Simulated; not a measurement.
## A basis-limit estimate, worked out

An elementary step of C2H9ClSi, closed shell (CH₅ClSi ([CH3][SiH2][Cl]) + CH₄ → C₂H₈Si (C[SiH2]C) + HCl; bonds formed: Si1–C7, Cl2–H6; bonds broken: Si1–Cl2, H6–C7). “Start” is the structure reached by relaxing down from the saddle towards the reactants; PBE0-D4/def2-TZVP structures. The saddle:

```
13
angstrom
Si -0.4274 -0.2210 0.7418
Cl 0.4327 -2.6194 1.2288
H -1.6914 -0.9647 0.6131
H 0.2423 0.0293 2.0299
C -0.8148 1.4934 0.0720
H 0.7239 -1.3801 -0.0283
C 0.9462 -0.5490 -0.9101
H -1.2704 1.4834 -0.9208
H -1.5492 1.9234 0.7642
H 0.0490 2.1620 0.0576
H 0.1921 -0.3663 -1.6726
H 1.5428 0.3333 -0.6879
H 1.6240 -1.3241 -1.2877
```

Program: an electronic-structure code. Basis: def2-TZVPP and def2-QZVPP. Cores are frozen in the correlated methods.

Energies in eV:

| quantity | saddle | start |
| --- | --- | --- |
| Hartree–Fock, triple zeta (X = 3) | -22568.94207 | -22572.60372 |
| Hartree–Fock, quadruple zeta (X = 4) | -22569.66421 | -22573.31702 |
| MP2 correlation, X = 3 | -19.67095 | -18.94634 |
| MP2 correlation, X = 4 | -21.14186 | -20.38508 |
| CCSD(T) correlation, X = 3 | -22.17187 | -21.50553 |

Problem. Work out the barrier at the basis limit: extrapolate Hartree–Fock as E(X) = E∞ + A exp(−7.88 √X) and the MP2 correlation as E(X) = E∞ + B X^−2.97 (the exponents that Neese and Valeev fitted for def2-TZVPP and QZVPP), then add CCSD(T) − MP2 in triple zeta.

Solution. Each step is linear, so take the differences first (saddle − start): Hartree–Fock 3.66165 (X = 3) and 3.65281 (X = 4); MP2 correlation -0.72461 and -0.75678; CCSD(T) correlation -0.66634.
Two points give E∞ = E(4) + w [E(4) − E(3)], with w = 1/(exp(7.88 (2 − √3)) − 1) = 0.1377 for Hartree–Fock and w = 1/((4/3)^2.97 − 1) = 0.7407 for the correlation.
Hartree–Fock: 3.65281 + 0.1377 × (-0.00884) = 3.6516 eV.
MP2 correlation: -0.75678 + 0.7407 × (-0.03217) = -0.7806 eV.
CCSD(T) − MP2: -0.66634 − (-0.72461) = 0.0583 eV.
Sum: 3.6516 + (-0.7806) + 0.0583 = 2.9293 eV, or 67.55 kcal/mol. Plain CCSD(T) in triple zeta gives 2.9953 eV, so the larger basis shifts the result by -0.0660 eV.

T1 diagnostic: at most 0.011.

Labels in which every atom is bracketed show which atoms are joined, not bond orders.

For scale, one of the runs: CCSD(T)/def2-TZVPP, 272 basis functions, launched by `dft run in.yaml --threads 8 --pin off --events-out ev --progress --plain --max-ram 19148MiB`. Time: 29 s of wall clock on 8 CPU threads of an Intel Xeon 6975P-C; the host was shared. Peak host memory: 7.6 GiB.
